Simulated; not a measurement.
Species: Am LXXIV. Configuration: [Ar] 3d3 7s1 (not the ground configuration).

Calculated with a radial shooting solver on a logarithmic mesh with Libxc functionals: scalar-relativistic Kohn-Sham, r2SCAN, spin-polarised, spherical densities, finite nucleus; open shells are filled with parallel spins first (spin-orbit coupling, left out, can overturn this in heavy ions); meta-GGA in the generalised Kohn-Sham scheme; Fermi nuclear charge, rms radius 5.9048 fm.

Energy parts (Ry):
| part | energy |
|---|---|
| total | -48151.8159 |
| kinetic | 59413.7395 |
| electron-nucleus | -112094.4396 |
| Hartree | 5074.7215 |
| exchange-correlation | -545.8373 |

Orbitals (lengths in bohr, moments of r in powers of bohr; r(90%) holds 90 % of the orbital's charge):
| orbital | occ. | eigenvalue (Ry) | <r> | <r^4> | r(90%) |
|---|---|---|---|---|---|
| 1s up | 1 | -9672.446 | 0.01301 | 1.649e-07 | 0.0242 |
| 1s down | 1 | -9672.414 | 0.01301 | 1.649e-07 | 0.0242 |
| 2s up | 1 | -2184.679 | 0.05429 | 0.00002159 | 0.0849 |
| 2s down | 1 | -2182.642 | 0.05425 | 0.00002153 | 0.0848 |
| 2p up | 3 | -1873.455 | 0.05093 | 0.00002005 | 0.0833 |
| 2p down | 3 | -1871.693 | 0.05088 | 0.00001997 | 0.0832 |
| 3s up | 1 | -837.4567 | 0.1347 | 0.0006383 | 0.197 |
| 3s down | 1 | -834.9449 | 0.1350 | 0.0006421 | 0.197 |
| 3p up | 3 | -748.7156 | 0.1374 | 0.0007303 | 0.204 |
| 3p down | 3 | -746.2638 | 0.1377 | 0.0007351 | 0.205 |
| 3d up | 3 | -685.6171 | 0.1233 | 0.0005132 | 0.188 |
| 3d down | 0 | -682.4198 | 0.1236 | 0.0005181 | 0.189 |
| 7s up | 1 | -126.7447 | 0.8720 | 0.9328 | 1.18 |

The highest occupied level is 7s up at -1724.4 eV. The configuration is held as typed, so some empty levels lie below it. Summed over all electrons, <r^2> = 1.101 bohr^2, which gives a Langevin (diamagnetic) susceptibility term of -0.872 x 10^-6 cm^3/mol. Spin moment in Bohr magnetons: 4.

Time and hardware: the calculation behind this took 0.14 s of wall time on one thread (processor not recorded).
